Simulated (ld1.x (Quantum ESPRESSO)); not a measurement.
**Ra, TM: configuration errors across variants**

Ra, norm-conserving Troullier–Martins (Kleinman–Bylander form), made with ld1.x (Quantum ESPRESSO) 7.5 (PBE, scalar-relativistic). Core [Xe] 4f14 5d10 6s2, reference 6p6 6d0 7s2 7p0. Waves: 7s (bound): rc 4.20 bohr; 6p (bound): rc 2.90 bohr; 6d (bound, empty): rc 3.70 bohr. Local part: all-electron potential smoothed inside 3.40 bohr (lloc = -1). Core correction: Bessel-smoothed model core inside 2.85 bohr.

All-electron excitation energies from the reference (eV): (1) 6p6 6d0 7s1 7p0 5.445; (2) 6p6 6d0 7s0 7p0 15.593; (3) 6p6 6d0 7s1.5 7p0 2.169; (4) 6p6 6d0.5 7s1.5 7p0 0.987; (5) 6p6 6d0 7s0 7p1 8.504; (6) 6p6 6d0 7s1 7p1 2.341.

Tests that are not counted but printed errors over 1 eV. “base”: 6p5 6d0 7s2 7p0 (solver errors, printed error -210 eV). “wave 6p (bound): rc 2.90 bohr becomes 6p (bound): rc 2.00 bohr”: 6p5 6d0 7s2 7p0 (solver errors, printed error -14.1 eV). “wave 6p (bound): rc 2.90 bohr becomes 6p (bound): rc 2.64 bohr”: 6p5 6d0 7s2 7p0 (solver errors, printed error -7.3 eV). “wave 6p (bound): rc 2.90 bohr becomes 6p (bound): rc 2.92 bohr”: 6p5 6d0 7s2 7p0 (solver errors, printed error -210 eV). “wave 6p (bound): rc 2.90 bohr becomes 6p (bound): rc 3.24 bohr”: 6p5 6d0 7s2 7p0 (solver errors, printed error -6.1 eV).

A true bound ghost makes a file unfit for plane-wave use even where its test errors are small: the radial tests pick states by their node count and pass the ghost by. Where a test does run into it, the solver fails or the error is huge.

Errors AE − PS in meV (a dash: test not solved or not reliable):

```tsv
change	(1)	(2)	(3)	(4)	(5)	(6)	bound ghosts
base	-1.0	-4.6	-0.5	-3.7	+152	+80	s
wave 6p (bound): rc 2.90 bohr becomes 6p (bound): rc 2.00 bohr	-0.9	-4.1	-0.5	-3.7	+141	+71	s
wave 6p (bound): rc 2.90 bohr becomes 6p (bound): rc 2.64 bohr	-0.9	-4.4	-0.5	-3.7	+148	+77	s
wave 6p (bound): rc 2.90 bohr becomes 6p (bound): rc 2.92 bohr	-1.0	-4.6	-0.5	-3.7	+152	+80	s
wave 6p (bound): rc 2.90 bohr becomes 6p (bound): rc 3.24 bohr	-0.9	-4.1	-0.5	-3.6	+158	+84	s
wave 6p (bound): rc 2.90 bohr becomes 6p (bound): rc 3.66 bohr	-0.8	-2.6	-0.4	-3.6	+166	+89	s
wave 6p (bound): rc 2.90 bohr becomes 6p (bound): rc 4.02 bohr	-0.7	-2.0	-0.4	-3.6	+167	+90	s
wave 6p (bound): rc 2.90 bohr becomes 6p (bound): rc 4.26 bohr	-0.8	-2.8	-0.5	-3.6	+166	+89	s
```

Question: Give the same row for: wave 6p (bound): rc 2.90 bohr becomes 6p (bound): rc 2.26 bohr.

Answer: -0.9, -4.1, -0.5, -3.7, +143, +73; bound ghosts: s. Not counted: 6p5 6d0 7s2 7p0 (solver errors, printed error -208 eV).

Cost: 9 timed runs behind this took 2.6 to 3.9 s of wall time each (median 2.7 s), on one thread (processor not recorded).
